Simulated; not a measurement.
The same atomization along the group B, Al, Ga, In.

Computed with an electronic-structure code on PBE0-D4/def2-TZVP structures; ΔE is electronic, products minus reactants. CBS: MP2 limit from def2 TZ/QZ plus the TZ coupled-cluster correction, frozen cores. This one scheme is used for every species, atoms too. DFT in def2-TZVPP. Open shells (•) are unrestricted, without spin–orbit coupling. Spin–orbit coupling would lower the free atoms: a little for Al, B, C, S; clearly for Ga; strongly for In. Elements past krypton have def2 core potentials. For Ga, In outer-core shells are correlated without core-valence functions, so the limit isn't a true one: a few kJ/mol of doubt a bond, and 10 to 20 or more in all where bonds break to atoms. Scalar relativity is left out up to krypton. Each species was taken in one conformer, which may not be the lowest.

| reaction | B97M-V (kJ/mol) | PBE-D4 (kJ/mol) |
| --- | --- | --- |
| `CSB(SC)SC` → B• + 3 C• + 9 H• + 3 S• | 6007 | 6095 |
| `C[S][Al]([S]C)[S]C` → Al• + 3 C• + 9 H• + 3 S• | 5807 | 5856 |
| `C[S][Ga]([S]C)[S]C` → Ga• + 3 C• + 9 H• + 3 S• | 5682 | 5748 |
| `C[S][In]([S]C)[S]C` → In• + 3 C• + 9 H• + 3 S• | 5568 | 5631 |

Problem. Give the CCSD(T)/CBS values in the same order. (Estimate.)

Solution. The calculation gave: 5938, 5763, 5654, 5544 kJ/mol.

Largest T1 diagnostic: 0.018, for Al•.

For atomizations the MP2-based limit and the directly extrapolated one differ by several kJ/mol either way, and by 10 to 25 for some Ge, Se and Sn compounds, so smaller differences from it don't rank the levels.

Wall-clock times of runs on species here (16 atoms): PBE-D4/def2-TZVPP single point (4 runs), 3.9 to 18 s each; PBE0-D4/def2-TZVPP single point (4 runs), 6.5 to 18 s each; CCSD(T)/def2-TZVPP single point (4 runs), 24 to 41 s each; PBE0-D4/def2-TZVP vibrational analysis (3 runs), 2.4 to 5.4 min each. They ran on one NVIDIA H100 GPU, with 2 threads of AMD EPYC 7R13. The hosts and some GPUs were shared, so the times are rough. The program was a development build.
